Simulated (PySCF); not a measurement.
C₄H₁₁NSi₂.
Geometry (GFN2-xTB, Å), atoms numbered from 1 in this order:
```xyz
18
C4H11NSi2 angstrom
C      2.851   -0.390    0.542
C      2.311    0.098   -0.563
Si     0.495   -0.063   -1.031
C     -0.602    1.376   -0.440
C     -1.996    0.821   -0.129
Si    -1.817   -0.913    0.628
N     -0.304   -1.303   -0.115
H      3.898   -0.279    0.781
H      2.257   -0.928    1.263
H      2.948    0.631   -1.258
H      0.381   -0.321   -2.478
H     -0.666    2.192   -1.162
H     -0.175    1.801    0.470
H     -2.560    0.741   -1.059
H     -2.550    1.510    0.509
H     -1.703   -0.902    2.093
H     -2.868   -1.843    0.200
H      0.091   -2.223   -0.036
```

Level of theory: PBE0/def2-SVPD in PySCF (dipole) on a GFN2-xTB geometry, gas phase.

Masses are those of the commonest isotopes; rigid-rotor values at the optimised geometry. The values belong to one conformer with, in the numbering `[CH2:1]=[CH:2][Si@@H:3]1[CH2:4][CH2:5][SiH2:6][NH:7]1`, C1–C2–Si3–C4 91°, C2–Si3–C4–C5 -147°, Si3–C4–C5–Si6 36°, C4–C5–Si6–N7 -27°, C5–Si6–N7–Si3 6°.

Q: What are A, B and C (MHz)?

A: Ia = 157.28, Ib = 414.80, Ic = 488.29 u·Å²; 505379 MHz·u·Å²/I gives A = 3213, B = 1218, C = 1035 MHz.

Q: Classify the top.

A: An asymmetric top: κ = (2 × 1218 − 3213 − 1035)/(3213 − 1035) = -0.83.

Q: What does the inertial defect say?

A: Not planar: Δ = Ic − Ia − Ib = -83.79 u·Å². For a rigid frame Δ = −2 Σ m c², so Σ m c² = 41.90 u·Å² lies off the ab plane: 14.26 from hydrogen and 27.64 from heavier atoms. The atom farthest from that plane is 2.03 Å away.

Q: List the rotational levels J(Ka,Kc) to J = 5 (cm⁻¹).

A: Above 0(0,0):
J = 1: 1(0,1) 0.0752, 1(1,1) 0.1417, 1(1,0) 0.1478
J = 2: 2(0,2) 0.2251, 2(1,2) 0.2859, 2(1,1) 0.3043, 2(2,1) 0.5039, 2(2,0) 0.5043
J = 3: 3(0,3) 0.4490, 3(1,3) 0.5020, 3(1,2) 0.5387, 3(2,2) 0.7294, 3(2,1) 0.7314, 3(3,1) 1.0776, 3(3,0) 1.0777
J = 4: 4(0,4) 0.7457, 4(1,4) 0.7897, 4(1,3) 0.8507, 4(2,3) 1.0297, 4(2,2) 1.0357, 4(3,2) 1.3790, 4(3,1) 1.3792, 4(4,1) 1.8656, 4(4,0) 1.8656
J = 5: 5(0,5) 1.1140, 5(1,5) 1.1486, 5(1,4) 1.2399, 5(2,4) 1.4047, 5(2,3) 1.4181, 5(3,3) 1.7561, 5(3,2) 1.7565, 5(4,2) 2.2423, 5(4,1) 2.2423, 5(5,1) 2.8679, 5(5,0) 2.8679
The levels of one J sum to (2J + 1)J(J + 1)(A + B + C)/3.

Q: Which lines would a microwave search look for?

A: The dipole components are |μa| = 0.44 D, |μb| = 0.01 D, |μc| = 0.27 D. The squared components, which scale the intensities, stand as 1.00 : 0.00 : 0.39 (a : b : c). Some of the stronger lines:

```tsv
type	branch	J(Ka,Kc)	MHz	lower level (cm⁻¹)
a	Q	2(1,1) ← 2(1,2)	550	0.286
c	Q	4(1,4) ← 4(0,4)	1317	0.746
a	Q	4(1,3) ← 4(1,4)	1830	0.790
a	R	2(1,1) ← 1(1,0)	4690	0.148
a	R	3(0,3) ← 2(0,2)	6712	0.225
a	R	3(2,2) ← 2(2,1)	6760	0.504
c	R	2(1,1) ← 1(0,1)	6868	0.075
a	R	4(3,1) ← 3(3,0)	9039	1.078
c	Q	4(3,2) ← 4(2,2)	10295	1.036
c	Q	3(3,1) ← 3(2,1)	10380	0.731
c	R	3(2,2) ← 2(1,2)	13295	0.286
c	R	3(3,0) ← 2(2,0)	17189	0.504
```

Q: Estimate the classical rotational partition function at 10 K, 200 K and 500 K.

A: Point group C1, symmetry number σ = 1; q = (√π/σ)·√((kT/h)³/(ABC)), k/h = 20836.6 MHz/K: 2650 at 10 K, 237000 at 200 K, 936000 at 500 K.

Not checked by GFN2-xTB frequencies. Zero-point vibration and centrifugal distortion are left out. Quadrupole hyperfine structure (14N) is left out.

Run time: the TDDFT PBE0/def2-SVPD run behind this (18 atoms in its input) took 41 s on one thread of Intel Xeon Platinum 8488C, with a peak memory of 0.98 GiB. The host was shared with other jobs.
